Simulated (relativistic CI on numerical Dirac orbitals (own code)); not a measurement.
# No⁴⁺: O4,5 absorption edge

Computed with this model: Dirac-Coulomb-Breit CI, KLI orbitals optimised for each configuration, model QED, valence Slater integrals scaled by 0.7, multiplet model of core-to-valence dipole absorption; configurations [Rn] 5f12 → [Xe] 4f14 5d9 5f13 6s2 6p6; 300 K; Lorentzian 1 eV and Gaussian 0.3 eV FWHM. Energies are those of the free ion, without screening or charge transfer. The branching ratio is the share of the lower-energy edge in the whole absorption, uncertain by about 0.02 where the edges overlap. S is read from ⟨S²⟩ = S(S + 1).

Field parameters in Wybourne normalisation; cubic f-shell fields have B⁴₄ = √(5/14) B⁴₀ and B⁶₄ = −√(7/2) B⁶₀. The field is a parameter set, without covalency.

Computed curve for D4h, B20 = 6610, B40 = 2930, B44 = 3820, B60 = -230, B64 = -1780 cm⁻¹, scaled to 100 at the maximum (points under 2 are left out and the grid is thinned):

```json
{"Energy (eV)": "142.00", "Intensity": "2.1"}
{"Energy (eV)": "142.25", "Intensity": "2.4"}
{"Energy (eV)": "142.75", "Intensity": "3.3"}
{"Energy (eV)": "143.00", "Intensity": "4.0"}
{"Energy (eV)": "143.50", "Intensity": "6.4"}
{"Energy (eV)": "143.75", "Intensity": "8.6"}
{"Energy (eV)": "144.25", "Intensity": "18.4"}
{"Energy (eV)": "144.50", "Intensity": "28.4"}
{"Energy (eV)": "145.00", "Intensity": "44.5"}
{"Energy (eV)": "145.25", "Intensity": "38.3"}
{"Energy (eV)": "145.75", "Intensity": "24.8"}
{"Energy (eV)": "146.00", "Intensity": "20.3"}
{"Energy (eV)": "146.50", "Intensity": "12.0"}
{"Energy (eV)": "146.75", "Intensity": "10.1"}
{"Energy (eV)": "147.00", "Intensity": "9.4"}
{"Energy (eV)": "147.50", "Intensity": "10.3"}
{"Energy (eV)": "147.75", "Intensity": "11.9"}
{"Energy (eV)": "148.25", "Intensity": "19.2"}
{"Energy (eV)": "148.50", "Intensity": "26.8"}
{"Energy (eV)": "149.00", "Intensity": "63.4"}
{"Energy (eV)": "149.25", "Intensity": "91.5"}
{"Energy (eV)": "149.75", "Intensity": "78.9"}
{"Energy (eV)": "150.00", "Intensity": "53.4"}
{"Energy (eV)": "150.50", "Intensity": "29.5"}
{"Energy (eV)": "150.75", "Intensity": "27.2"}
{"Energy (eV)": "151.25", "Intensity": "37.5"}
{"Energy (eV)": "151.50", "Intensity": "50.0"}
{"Energy (eV)": "151.75", "Intensity": "64.9"}
{"Energy (eV)": "152.25", "Intensity": "79.5"}
{"Energy (eV)": "152.50", "Intensity": "62.7"}
{"Energy (eV)": "153.00", "Intensity": "27.3"}
{"Energy (eV)": "153.25", "Intensity": "18.5"}
{"Energy (eV)": "153.75", "Intensity": "10.0"}
{"Energy (eV)": "154.00", "Intensity": "7.8"}
{"Energy (eV)": "154.50", "Intensity": "5.2"}
{"Energy (eV)": "154.75", "Intensity": "4.4"}
{"Energy (eV)": "155.25", "Intensity": "3.3"}
{"Energy (eV)": "155.50", "Intensity": "2.9"}
{"Energy (eV)": "156.00", "Intensity": "2.3"}
{"Energy (eV)": "156.25", "Intensity": "2.0"}
```

The ground state has S = 0.95, and the centroid lies at 149.59 eV.
